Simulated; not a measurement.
The numbers below are computed, except where a source is named.
At, configuration [Hg] 6p5.

Code: a radial shooting solver on a logarithmic mesh with Libxc functionals. Model: scalar-relativistic Kohn-Sham, PBE, spin-unpolarised, spherical densities, finite nucleus; Fermi nuclear charge, rms radius 5.5391 fm.

Energy parts (eV):
| part | energy |
|---|---|
| total | -622050.58 |
| kinetic | 710142.86 |
| electron-nucleus | -1558238.02 |
| Hartree | 237229.19 |
| exchange-correlation | -11184.60 |

Orbitals (lengths in bohr, moments of r in powers of bohr; r(90%) holds 90 % of the orbital's charge):
| orbital | occ. | eigenvalue (eV) | <r> | r(90%) |
|---|---|---|---|---|
| 1s | 2 | -95857.13 | 0.01529 | 0.0281 |
| 2s | 2 | -17379.71 | 0.06431 | 0.100 |
| 2p | 6 | -14787.95 | 0.05883 | 0.0961 |
| 3s | 2 | -4240.616 | 0.1659 | 0.243 |
| 3p | 6 | -3504.889 | 0.1685 | 0.252 |
| 3d | 10 | -2787.091 | 0.1528 | 0.237 |
| 4s | 2 | -998.7281 | 0.3633 | 0.520 |
| 4p | 6 | -757.6620 | 0.3884 | 0.562 |
| 4d | 10 | -488.7240 | 0.4064 | 0.603 |
| 4f | 14 | -194.5181 | 0.4177 | 0.657 |
| 5s | 2 | -186.3420 | 0.7888 | 1.12 |
| 5p | 6 | -116.8424 | 0.8950 | 1.28 |
| 5d | 10 | -39.6328 | 1.123 | 1.67 |
| 6s | 2 | -19.3481 | 1.954 | 2.83 |
| 6p | 5 | -6.6690 | 2.635 | 3.95 |

The highest occupied level is 6p at -6.669 eV. The density falls to 0.001 e/bohr^3 at r = 4.66 bohr. For comparison, the ionisation energy in NIST's Atomic Spectra Database is 9.318 eV (measured). In exact Kohn-Sham theory the highest level is minus the ionisation energy, but local and semilocal functionals leave it too shallow, through self-interaction and a potential that decays too fast; potentials with the right tail come closer. Summed over all electrons, <r^2> = 76.53 bohr^2, which gives a Langevin (diamagnetic) susceptibility term of -60.6 x 10^-6 cm^3/mol.

Beside tabulated values, note that spin-unpolarised runs miss the spin-polarisation part of the exchange energy of open shells, and scalar-relativistic runs lack spin-orbit coupling.

The run behind this took 0.21 s of wall time on one thread (processor not recorded).
